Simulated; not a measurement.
`O[SiH2][SiH](O)[SiH3]` + `N=CF` → `O[SiH2]/N=C/F` + `O[SiH2][SiH3]`  (cleavage of the Si–Si bond)

Computed with an electronic-structure code on PBE0-D4/def2-TZVP structures; ΔE is electronic, products minus reactants. CBS: MP2 limit from def2 TZ/QZ plus the TZ coupled-cluster correction, frozen cores. This one scheme is used for every species. Functionals use def2-TZVPP. One conformer a species, not always the lowest.

| species | ωB97X-V energy (Eh) |
| --- | --- |
| `O[SiH2][SiH](O)[SiH3]` | -1023.72656 |
| `N=CF` | -193.90151 |
| `O[SiH2]/N=C/F` | -559.87144 |
| `O[SiH2][SiH3]` | -657.78283 |

Task: Work out ΔE.

Result: ΔE = (-559.87144) + (-657.78283) − (-1023.72656) − (-193.90151) = -0.02620 Eh = -68.8 kJ/mol. CCSD(T)/CBS gives -70.8 kJ/mol.

Largest T1 diagnostic among the species: 0.013.

In def2-TZVPP, CCSD(T) changes the Hartree–Fock value by +20.8 kJ/mol (the triples alone add +2.1 kJ/mol) and MP2 changes it by +11.5 kJ/mol. The D4 term adds +5.9 kJ/mol with B3LYP and +3.5 kJ/mol with PBE0; it sums over pairs of atoms, weighted by their polarisabilities, and B3LYP, whose exchange is more repulsive, gets the larger term.

B3LYP here is the variant with VWN-RPA as its local correlation; programs differ in this.

Wall-clock times of runs on species here (5 to 13 atoms): PBE0-D4/def2-TZVPP single point (4 runs), 0.75 to 5.5 s each on 2 to 4 threads; CCSD(T)/def2-TZVPP single point (4 runs), 2.4 s to 5.7 min each on 2 to 4 threads, plus one NVIDIA H100 GPU for one of the runs. They ran on various AMD EPYC and Arm Neoverse processors. The hosts and some GPUs were shared, and the program was a development build.
